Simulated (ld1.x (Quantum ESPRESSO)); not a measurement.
# PBE PAW dataset for Ni (Z = 28), scalar-relativistic all-electron reference.

ld1.x (Quantum ESPRESSO) 7.5 input, shortened:

```
&input
   title='Ni', zed=28., rel=1, dft='PBE', iswitch=3,
   config='[Ar] 3d8 4s1 4p1'
 /
 &inputp
   pseudotype=3, lpaw=.true., tm=.true., lloc=-2, rcloc=0.95,
   nlcc=.true., new_core_ps=.true.,
   which_augfun='BESSEL', rmatch_augfun=0.85
 /
6
3S  1  0   2.00   0.00  1.20  1.30  0.0
4S  2  0   1.00   0.00  1.20  1.30  0.0
3P  2  1   6.00   0.00  1.20  1.60  0.0
4P  3  1   1.00   0.00  1.20  1.60  0.0
3D  3  2   8.00   0.00  0.90  1.25  0.0
3D  3  2   0.00   1.45  0.90  1.25  0.0
 &test
   configts(1)='3s2 3p6 3d8 4s1 4p1'
 /
```

All-electron outer shells of the reference configuration (PBE, scalar-relativistic, ld1.x):

```tsv
shell	level (eV)	outermost node (bohr)	outermost maximum (bohr)
2s	-983.71	0.07	0.21
2p	-846.57	–	0.16
3s	-113.04	0.30	0.64
3p	-73.38	0.27	0.65
3d	-10.81	–	0.63
4s	-6.88	0.92	2.18
4p	-2.11	1.00	3.02
```

Question: Is the overlap operator S = 1 + Σ q|β⟩⟨β| positive definite (Bessel basis up to 400 Ry)?

Answer: No: its lowest eigenvalue is -1.562, in the p channel, so the generalised eigenproblem breaks down once the basis is large enough.

Its largest configuration-test error is +8.5 meV (3s2 3p6 3d8 4s2 4p0). Test run stopped at test 5 of 7 (negative rho).

The ghost test of this file was not conclusive. Its overlap operator is not positive definite in a basis up to 400 Ry (lowest eigenvalue p -1.56), so the file is unfit for use: the generalised eigenproblem breaks down once the basis is large enough, and its test numbers describe a broken file.

Run time: the run behind this took 2.4 s on one thread (processor not recorded).
